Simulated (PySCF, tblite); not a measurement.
Isomers of C4H11F3OSi2, one GFN2-xTB conformer each. Single-point energies are computed at PBE0/pcSseg-1 (PySCF, gas phase, no added dispersion term), electronic only.

**Question.** Rank them by PBE0/pcSseg-1 energy, lowest first (kJ/mol).
A. `[OH:1][CH2:2][CH2:3][C@H:4]([SiH3:5])[SiH2:6][C:7]([F:8])([F:9])[F:10]` with H–O1–C2–C3 82°, O1–C2–C3–C4 53°, C2–C3–C4–Si5 71°, C3–C4–Si6–C7 -54°
B. `[CH3:1][O:2][Si@@H:3]([C@H:4]([CH3:5])[SiH3:6])[C:7]([F:8])([F:9])[F:10]` with C1–O2–Si3–C4 61°, O2–Si3–C4–C5 -179°
C. `[F:1][C:2]([F:3])([F:4])[CH2:5][CH2:6][O:7][SiH2:8][CH2:9][SiH3:10]` with C2–C5–C6–O7 180°, C5–C6–O7–Si8 180°, C6–O7–Si8–C9 180°, O7–Si8–C9–Si10 180°
D. `[CH3:1][O:2][CH2:3][SiH2:4][SiH2:5][CH2:6][C:7]([F:8])([F:9])[F:10]` with C1–O2–C3–Si4 173°, O2–C3–Si4–Si5 -25°, C3–Si4–Si5–C6 -167°, Si4–Si5–C6–C7 -63°
E. `[CH3:1][C:2]([CH3:3])([O:4][SiH2:5][SiH3:6])[C:7]([F:8])([F:9])[F:10]` with C1–C2–O4–Si5 -160°, C2–O4–Si5–Si6 -173°

**Answer.** C (0.0), E (36.2), B (45.2), D (143.6), A (145.4).

As drawn, the lowest has an Si–O bond, which the highest lacks; the highest has an O–H bond, which the lowest lacks. Neighbours about 10 kJ/mol apart or less (CC(C)(O[SiH2][SiH3])C(F)(F)F and CO[Si@@H]([C@H](C)[SiH3])C(F)(F)F; COC[SiH2][SiH2]CC(F)(F)F and OCC[C@H]([SiH3])[SiH2]C(F)(F)F) can change places with a better method, another conformer or zero-point energy. GFN2-xTB itself gives, in the same order: 33.4, 0.0, 77.8, 207.4, 188.9. GFN2-xTB puts CC(C)(O[SiH2][SiH3])C(F)(F)F lowest instead; measured from each level's own lowest isomer, the values differ by up to 63.8 kJ/mol (COC[SiH2][SiH2]CC(F)(F)F: 207.4 against 143.6).

**Question.** Which frontier levels, dipoles and rotational constants go with these structures?

**Answer.** 
```json
{"SMILES": "FC(F)(F)CCO[SiH2]C[SiH3]", "HOMO (eV, PBE0/pcSseg-1)": "-8.38", "LUMO (eV)": "0.25", "dipole (D)": "1.72", "A, B, C (MHz)": "3684, 246.2, 242.8"}
{"SMILES": "CC(C)(O[SiH2][SiH3])C(F)(F)F", "HOMO (eV, PBE0/pcSseg-1)": "-8.33", "LUMO (eV)": "-0.19", "dipole (D)": "1.72", "A, B, C (MHz)": "1733, 560.9, 522.7"}
{"SMILES": "CO[Si@@H]([C@H](C)[SiH3])C(F)(F)F", "HOMO (eV, PBE0/pcSseg-1)": "-8.23", "LUMO (eV)": "0.34", "dipole (D)": "4.09", "A, B, C (MHz)": "1004, 811.4, 618.6"}
{"SMILES": "COC[SiH2][SiH2]CC(F)(F)F", "HOMO (eV, PBE0/pcSseg-1)": "-7.89", "LUMO (eV)": "0.07", "dipole (D)": "4.01", "A, B, C (MHz)": "2114, 426.4, 392.6"}
{"SMILES": "OCC[C@H]([SiH3])[SiH2]C(F)(F)F", "HOMO (eV, PBE0/pcSseg-1)": "-8.23", "LUMO (eV)": "0.23", "dipole (D)": "3.22", "A, B, C (MHz)": "1504, 623.5, 542.1"}
```

**Question.** What happens when harmonic zero-point energies from GFN2-xTB frequencies are added?

**Answer.** 
```tsv
SMILES	ZPE (kJ/mol)	electronic (kJ/mol)	with ZPE (kJ/mol)
FC(F)(F)CCO[SiH2]C[SiH3]	368.0	0.0	0.0
CC(C)(O[SiH2][SiH3])C(F)(F)F	368.5	36.2	36.8
CO[Si@@H]([C@H](C)[SiH3])C(F)(F)F	373.0	45.2	50.2
COC[SiH2][SiH2]CC(F)(F)F	371.4	143.6	147.0
OCC[C@H]([SiH3])[SiH2]C(F)(F)F	372.1	145.4	149.5
```

The zero-point energies span 5.0 kJ/mol. The order is unchanged.

Wall time of the runs with 21 atoms in the input: PBE0/pcSseg-1 NMR shielding in PySCF (5 runs), 75 s to 4.3 min each. They ran on one thread of various AMD EPYC, Arm Neoverse and Intel Xeon processors. The hosts were shared with other jobs, which can slow a run.
